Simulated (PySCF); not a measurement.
Geometry (Å), atoms numbered from 1 in this order:
```xyz
19

W    -0.3900   -0.3929   -0.3751
As   -0.6481   -0.0998    2.1880
H     0.5086   -0.3866    3.1343
H    -1.6801   -0.9164    2.9398
H    -1.0167    1.2421    2.8011
C    -0.1993   -0.6410   -2.3417
O    -0.0923   -0.7931   -3.4822
As    2.1783   -0.6485   -0.1219
H     2.8218   -0.9310    1.2268
H     3.1239    0.4792   -0.5082
H     2.9037   -1.7387   -0.8838
C    -2.3611   -0.2063   -0.5903
O    -3.5049   -0.1044   -0.7193
As   -0.1406    2.1703   -0.6789
H    -0.9451    2.8819   -1.7472
H     1.1967    2.8047   -1.0281
H    -0.4756    3.1351    0.4485
C    -0.6058   -2.3597   -0.1515
O    -0.7360   -3.5011   -0.0258
```

Geometry: PBE0-D3(BJ)/def2-SVP; GIAO shifts from PySCF, gas phase, scalar relativity only through the core potential, averaged over equivalent atoms.

At PBE0/pcSseg-1 (def2-TZVP on W) (310 basis functions):
```tsv
atoms	δ (ppm)
As2/As8/As14	292.3
H3/H4/H5/H9/H10/H11/H15/H16/H17	3.95
C6/C12/C18	224.8
O7/O13/O19	413.9
```

Chemical shifts δ = σref − σ; ⁷⁵As (σref 1910.42) against AsH3; ¹H (σref 31.27), ¹³C (σref 184.41) against TMS; ¹⁷O (σref 334.56) vs H2O, all at this level.

Problem. Estimate the result of repeating the calculation with wB97X-D/pcSseg-1 (def2-TZVP on W).

Solution. 
| atoms | δ at wB97X-D/pcSseg-1 (def2-TZVP on W) | change |
| --- | --- | --- |
| As2/As8/As14 | 290.5 | -1.8 |
| H3/H4/H5/H9/H10/H11/H15/H16/H17 | 3.81 | -0.14 |
| C6/C12/C18 | 227.6 | +2.8 |
| O7/O13/O19 | 415.6 | +1.7 |

Shifts are taken against calculated references (same method and geometry level): AsH3 for ⁷⁵As (σref 1895.54); ¹H (σref 31.38) and ¹³C (σref 184.54) against TMS; ¹⁷O (σref 333.19) vs H2O.

The largest change is at C6/C12/C18 (carbon bonded to O, W). Cost: 310 basis functions.

W is described by an effective core potential, so it has no shielding of its own here; spin–orbit effects on the atoms bonded to it, which can be large, are absent, and the values of these neighbours are rough. Relativistic effects, spin–orbit coupling among them, are left out; they matter for As and for the light atoms bonded to it. Unscaled 17O shifts of doubly bonded oxygen tend to come out too high, by tens of ppm or more. Experimental scales use liquid or dissolved standards, which lie at an offset from isolated H2O (liquid H2O: subtract about 36 ppm).

Wall times with 19 atoms in the input: wB97X-D/pcSseg-1 W:def2-TZVP NMR shielding, 68 s; PBE0/pcSseg-1 W:def2-TZVP NMR shielding, 69 s. They ran on 2 threads of AMD EPYC 9R45. This isn't a like-for-like benchmark. The hosts were shared with other jobs.
